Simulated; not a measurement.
Polarisability of the iodine ion I5+, [Kr] 4d10 5s2, at imaginary frequency. All-electron calculation, non-relativistic Kohn-Sham, LB94 model potential, spin-polarised, spherical densities, point nucleus; relativity is left out, which matters for an element this heavy. Program: a radial shooting solver on a logarithmic mesh with Libxc functionals. Response by self-consistent Sternheimer equations with the Hartree and adiabatic LDA kernel.

w (hartree),alpha1(iw) (bohr^3),alpha2(iw) (bohr^5)
0.00266,6.265,12.05
0.0143,6.261,12.05
0.0360,6.242,12.04
0.0697,6.180,12.01
0.118,6.030,11.93
0.186,5.720,11.76
0.280,5.173,11.41
0.413,4.363,10.73
0.605,3.391,9.562
0.892,2.456,7.758
1.35,1.704,5.482
2.12,1.129,3.273
3.59,0.6511,1.635
6.94,0.2705,0.6303
17.5,0.06463,0.1320

Static values: alpha1 = 6.265 bohr^3 (0.9283 angstrom^3; uncoupled 11.73), alpha2 = 12.05 bohr^5, alpha3 = 46.21 bohr^7. C6 = 22.26, C8 = 271.9, triple-dipole C9 = 92.74 atomic units. One-pole (London) frequency 4 C6 / (3 alpha1^2) = 0.756 hartree, against 2.768 for minus the highest occupied eigenvalue.

Cost: the calculation behind this took 0.99 s (wall time) on one thread (processor not recorded).
